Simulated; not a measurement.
C$_{2}$H$_{5}$FSSiZn (`F[SiH]1CC[S][Zn]1`). Total charge 0; spin multiplicity 1.

Cartesian coordinates in Å:
```
F 1.788 0.431 -1.829
Si 0.217 0.550 -1.495
C -0.256 -0.678 -0.135
C 0.081 -0.280 1.315
S -0.722 1.248 1.994
Zn -0.381 2.211 0.046
H -0.511 0.235 -2.751
H 0.204 -1.651 -0.349
H -1.341 -0.816 -0.226
H -0.240 -1.074 1.991
H 1.160 -0.175 1.439
```

(1) What are the harmonic wavenumbers in cm⁻¹ at PBE0-D4/def2-TZVP (finite differences of forces, unscaled)? (Estimate.)

(2) Is this a minimum?

(3) Give the ideal-gas thermochemistry at 298.15 K and 1 bar (rigid rotor, harmonic oscillator; point group C1, symmetry number 1).

(4) Rotational constants (cm⁻¹)?

## Answers

(1) The calculation gave: 72, 131, 164, 186, 274, 331, 374, 425, 592, 620, 666, 777, 813, 858, 897, 988, 1101, 1152, 1278, 1290, 1408, 1481, 2218, 3022, 3067, 3079, 3119.

(2) Yes, all 27 modes are real.

(3) Zero-point energy 181.8 kJ/mol; H(298) − E = 204.7 kJ/mol; entropy 373.3 J/(mol·K), of which translation 173.2, rotation 121.4, vibration 78.7; G(298) − E = 93.4 kJ/mol. Modes under 100 cm⁻¹ are hindered rotations or soft bends, so the harmonic entropy is rough.

(4) 0.08424, 0.0431, 0.03208.

Wall times of runs on this molecule (11 atoms): PBE0-D4/def2-TZVP relaxation, 36 s; PBE0-D4/def2-TZVP vibrational analysis, 4.1 min. They ran on one NVIDIA H100 GPU, with 2 threads of AMD EPYC 7R13. The hosts and some GPUs were shared, so the times are rough. The program was a development build.
